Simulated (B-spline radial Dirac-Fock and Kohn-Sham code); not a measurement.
Form factor and incoherent scattering function of Cf

System: neutral californium, 1s2 2s2 2p6 3s2 3p6 3d10 4s2 4p6 4d10 4f14 5s2 5p6 5d10 5f11 6s2 6p6 7s1 (an excited configuration).

The run's input, task.json:

```json
{"items": [{
  "Z": 98,
  "q": 0,
  "cfg": [[1, 0, 2], [2, 0, 2], [2, 1, 6], [3, 0, 2], [3, 1, 6], [3, 2, 10], [4, 0, 2], [4, 1, 6], [4, 2, 10], [4, 3, 14], [5, 0, 2], [5, 1, 6], [5, 2, 10], [5, 3, 11], [6, 0, 2], [6, 1, 6], [7, 0, 1]],
  "A": 251,
  "rrms": 5.8435,
  "do": ["scatter"],
  "s": [0.0, 0.09, 0.11, 0.13, 0.16, 0.19, 0.23, 0.28, 0.34, 0.41, 0.49, 0.6, 0.72, 0.88, 1.06, 1.29, 1.56, 1.89, 2.28, 2.77, 3.35, 4.06, 4.91],
  "pz": [0, 0.1, 0.15, 0.21, 0.31, 0.46, 0.67, 0.99, 1.4, 2.1, 3.1, 4.5, 6.7, 9.7, 14.0, 21.0, 31.0, 45.0, 66.0, 96.0, 140.0],
  "hv_scatter": [1000, 5000, 8047.8, 20000, 30000, 50000, 100000, 1000000]
}]}
```

Run with: `python xray_run.py task.json out`

Level of theory: Dirac-Fock densities; a radial finite-basis atomic code. f₀ is the Fourier transform of the spherical electron density, S the Waller-Hartree incoherent function, and s = sin θ/λ.

```csv
s (Å⁻¹),f₀,S
0,98.000,0.000
0.09,93.810,4.668
0.11,92.179,6.128
0.13,90.427,7.591
0.16,87.629,9.718
0.19,84.703,11.699
0.23,80.742,14.114
0.28,75.916,16.899
0.34,70.556,20.069
0.41,65.038,23.556
0.49,59.642,27.221
0.6,53.475,31.800
0.72,47.962,36.332
0.88,42.026,41.723
1.06,36.717,47.067
1.29,31.267,52.772
1.56,26.030,57.875
1.89,20.996,62.703
2.28,16.960,67.524
2.77,14.072,72.728
3.35,11.962,77.610
4.06,9.719,81.821
4.91,7.446,85.247
```

f₀ starts at the number of electrons, 98, and has fallen to half at s ≈ 0.70 Å⁻¹. The sum of ⟨r²⟩ over the electrons is 87.16 bohr². It fixes the forward electron scattering factor, f_e(0) = (a₀/3)Σ⟨r²⟩ = 15.374 Å.

Values without a named source are computed, but for edge energies of neutral atoms, which are taken from tables.
